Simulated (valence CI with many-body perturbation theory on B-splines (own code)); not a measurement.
Values are calculated unless marked as measured or tabulated.
**Level structure of Cm⁵⁷⁺**

Method: relativistic CI+MBPT: three valence electrons over a frozen Dirac-Fock core [Kr], radial functions for each j: 9 s, 9 p, 10 d, 8 f, 5 g, 3 h, 1 i, with the one-electron correlation potential Σ1, the two-electron term Σ2, the three-electron term Σ3, Breit, model QED; selected CI, second order for the rest (own B-spline code, finite nucleus).

The last digits are not significant, and no measured levels were compared; by estimate large intervals hold to a few tenths of a per cent, small ones and those within an open d or f shell to about a per cent. The list stops below the first excitations out of the core. Only levels of the ground parity were solved; by the run's estimate the other parity begins above the list, which can be wrong where configurations are misplaced.

Levels 1 to 16 of 16, with energies above the lowest level, (4d3/2^3) J=3/2. "Leading %" is the weight of the configuration and term that name the level; weights of strongly mixed levels are sums over their largest components and can fall short. In the jj column 3d3/2^4 stands for four electrons in 3d with j = 3/2.

| No. | Configuration | Term | J | E (cm⁻¹) | Leading % | Second component | Leading jj |
| --- | --- | --- | --- | --- | --- | --- | --- |
| 1 | 4d3 | 2D | 3/2 | 0 | 42 | 39 % 4d3 4F | 4d3/2^3 (100 %) |
| 2 | 4d3 | 4F | 5/2 | 551860 | 79 | 19 % 4d3 2D | 4d3/2^2 4d5/2 (100 %) |
| 3 | 4d3 | 4P | 3/2 | 576480 | 38 | 34 % 4d3 4F | 4d3/2^2 4d5/2 (100 %) |
| 4 | 4d3 | 2H | 9/2 | 599460 | 50 | 40 % 4d3 2G | 4d3/2^2 4d5/2 (100 %) |
| 5 | 4d3 | 2G | 7/2 | 601390 | 51 | 26 % 4d3 4F | 4d3/2^2 4d5/2 (99 %) |
| 6 | 4d3 | 4P | 1/2 | 602250 | 56 | 44 % 4d3 2P | 4d3/2^2 4d5/2 (100 %) |
| 7 | 4d3 | 2D | 5/2 | 711400 | 51 | 25 % 4d3 2F | 4d3/2^2 4d5/2 (99 %) |
| 8 | 4d3 | 4F | 7/2 | 1143300 | 72 | 26 % 4d3 2G | 4d3/2 4d5/2^2 (100 %) |
| 9 | 4d3 | 4F | 9/2 | 1168200 | 48 | 40 % 4d3 2H | 4d3/2 4d5/2^2 (99 %) |
| 10 | 4d3 | 4P | 3/2 | 1186900 | 40 | 36 % 4d3 2D | 4d3/2 4d5/2^2 (100 %) |
| 11 | 4d3 | 2P | 1/2 | 1201100 | 56 | 44 % 4d3 4P | 4d3/2 4d5/2^2 (100 %) |
| 12 | 4d3 | 4P | 5/2 | 1202200 | 48 | 31 % 4d3 2D | 4d3/2 4d5/2^2 (99 %) |
| 13 | 4d3 | 2H | 11/2 | 1211000 | 100 |  | 4d3/2 4d5/2^2 (100 %) |
| 14 | 4d3 | 2F | 7/2 | 1248500 | 74 | 24 % 4d3 2G | 4d3/2 4d5/2^2 (100 %) |
| 15 | 4d3 | 2F | 5/2 | 1249800 | 45 | 42 % 4d3 2D | 4d3/2 4d5/2^2 (99 %) |
| 16 | 4d3 | 2D | 3/2 | 1342200 | 84 | 12 % 4d3 2P | 4d3/2 4d5/2^2 (99 %) |

The ionisation energy to 4d2 3F_2 of the next ion comes out as 3595.2 eV (NIST: 3593 ± 6 eV (theoretical)). All 16 levels together are meant to be complete up to 1578300 cm⁻¹.

Cost: the run behind this took 68 s of wall time on one thread of Arm Neoverse V1. The host was shared with other jobs.
